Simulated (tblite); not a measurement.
Species: C₅H₅N₂ (doublet state).
Z-matrix (Å and degrees, GFN2-xTB geometry), rows numbered from 1:
```
C 
C   1  1.3243
N   2  1.3869  1  125.80
C   3  1.3889  2  128.92  1     0.04
C   4  1.3537  3  104.63  2   179.99
N   5  1.3331  4  112.17  3    -0.00
C   6  1.3043  5  105.71  4    -0.01
H   1  1.0740  2  120.56  3  -179.99
H   1  1.0751  2  122.75  3    -0.01
H   2  1.0827  1  121.53  3  -179.99
H   4  1.0675  3  123.26  2    -0.02
H   7  1.0724  3  123.28  2     0.03
```

Computed values, GFN2-xTB/tblite, gas phase, harmonic and unscaled. The method is semi-empirical: single wavenumbers can be off by several per cent or more. One conformer, not necessarily the lowest. Open shells enter through the occupations alone, without spin polarisation, and single modes of such species can be off by tens of per cent.

Harmonic wavenumbers (cm⁻¹): 79.5, 212.2, 237.5, 481.1, 536.6, 588.8, 665.3, 679.4, 729.0, 760.7, 805.0, 859.8, 970.4, 988.0, 1022.3, 1090.0, 1134.9, 1254.6, 1300.8, 1327.4, 1368.9, 1419.4, 1440.4, 1497.2, 1691.2, 3058.1, 3131.9, 3155.4, 3162.4, 3210.3.

A = 8833, B = 2188, C = 1754 MHz; mass 93.045 u (most abundant isotopes); point group Cs, symmetry number 1; spin multiplicity 2.

Question: Zero-point energy?

Answer: Half the sum of the wavenumbers: 19429 cm⁻¹ = 55.55 kcal/mol.

Question: What is S at 298.15 K and 1 bar for an ideal gas of classical rigid rotors and harmonic oscillators?

Answer: Translation 39.53, rotation 26.65, vibration 11.62, spin (R ln 2) 1.38: S = 79.2 cal/(mol K).

Question: And Cp and H(298.15 K) − H(0)?

Answer: Cp = 24.06 cal/(mol K), of which vibrations give 16.12 (their classical limit is 30 R = 59.6); H(298.15 K) − H(0) = 4.40 kcal/mol without the zero-point energy, 2.03 from vibrations.

Question: Which modes carry the vibrational entropy at 298.15 K?

Answer: 79.5 cm⁻¹: 3.90; 212.2 cm⁻¹: 2.02; 237.5 cm⁻¹: 1.82; 481.1 cm⁻¹: 0.71; 536.6 cm⁻¹: 0.57; 588.8 cm⁻¹: 0.47 cal/(mol K); the other 24 give 2.13 together.

Question: What must be added to the electronic energy to get the Gibbs energy at 298.15 K and 1 bar?

Answer: ZPE + [H(298.15 K) − H(0)] − T·S = 55.55 + 4.40 − 23.61 = 36.34 kcal/mol.

Question: Blend soft modes into free rotors: weight 1/[1 + (100 cm⁻¹/ν̃)⁴] for the oscillator and the rest for a rotor with moment μB/(μ + B), μ = h/(8π²ν), B = 10⁻⁴⁴ kg m². What vibrational entropy results?

Answer: 11.05 cal/(mol K) in place of 11.62, which changes −T·S at 298.15 K by +0.17 kcal/mol.

Hindered rotation and anharmonicity are outside this model. Other conformers, if any are populated, would add a mixing term that is left out.

The GFN2-xTB harmonic vibrations run behind this (12 atoms in its input) took 0.2 s of wall time on one thread of Arm Neoverse V2. The host was shared with other jobs.
